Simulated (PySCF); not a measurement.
## Spinor energies of Am⁹¹⁺ (americium, charge +91)

Start: [He] 2s2. Calculated with PySCF 2.14 in an uncontracted even-tempered set (16 s from 23 bohr⁻², ratio 2.6; 14 p from 30 bohr⁻², ratio 2.6; 7 d from 31 bohr⁻², ratio 2.8; 4 f from 580 bohr⁻², ratio 2.8): generalised Hartree-Fock with the X2C-1e Hamiltonian and a Gaussian nucleus; spin-orbit coupling (SO) screened by Boettger's factors.

| spinor shell | electrons | ε, screened SO (eV) | weight of nominal j (screened SO) | rms radius, screened SO (bohr) |
| --- | --- | --- | --- | --- |
| 1s1/2 | 2 | -138892.7 | 1.000 | 0.0144 |
| 2s1/2 | 2 | -35130.3 | 1.000 | 0.0568 |

```json
{"quantity": "E (hartree)", "screened SO": "-12988.32798"}
{"quantity": "M_J", "screened SO": "0"}
{"quantity": "⟨J²⟩", "screened SO": "0.000"}
{"quantity": "⟨L²⟩", "screened SO": "0.000"}
{"quantity": "⟨S²⟩", "screened SO": "0.000"}
```

Breit and QED terms are absent; they matter most for the inner s and p1/2 levels.

Densities and radii are taken from the X2C orbitals without a picture-change correction, which distorts them close to the nucleus.
